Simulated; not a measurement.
Results of a calculation; reference values are marked as such.
Kr II, configuration [Ar] 3d10 4s2 4p5 (the NIST ground configuration). Code: a radial shooting solver on a logarithmic mesh with Libxc functionals. Model: scalar-relativistic Kohn-Sham, PBE, spin-polarised, spherical densities, finite nucleus; open shells are filled with parallel spins first; Fermi nuclear charge, rms radius 4.1884 fm.

Local quantities along the radius. ELF = 1/(1 + alpha^2) is the electron localisation function; alpha = (tau - tau_W)/tau_unif compares the Pauli kinetic energy density with that of the uniform gas (summed over spins). tau is taken from the large components.

```
   r/bohr * ELF (the largest magnitude, 1, reaches the edge; | marks zero)
 0.001812 |                                                      *
 0.002379 |                                                      *
 0.003097 |                                                      *
 0.004033 |                                                      *
 0.005294 |                                                      *
 0.006893 |                                                      *
 0.008976 |                                                      *
  0.01169 |                                                      *
  0.01534 |                                                      *
  0.01998 |                                                     *
  0.02601 |                                                    *
  0.03414 |                                              *
  0.04446 |                              *
  0.05789 |                 *
  0.07599 |                   *
  0.09894 |                                 *
   0.1288 |                                          *
   0.1678 |                                       *
   0.2202 |                   *
   0.2867 |              *
   0.3734 |                                *
   0.4901 |                                          *
   0.6381 |                                     *
   0.8309 |                  *
    1.091 |           *
     1.42 |                                   *
    1.849 |                                             *
    2.408 |                                       *
    3.161 |                   *
    4.116 |  *
    5.359 *
```

On this mesh the ELF has minima near r = 0.066, 0.25, 0.95 bohr, which separate the shells, and maxima near 0.15 (0.78), 0.49 (0.78), 1.8 (0.83).

The run behind this took 0.16 s of wall time on one thread of Arm Neoverse V2. The host was shared, so the time is rough.
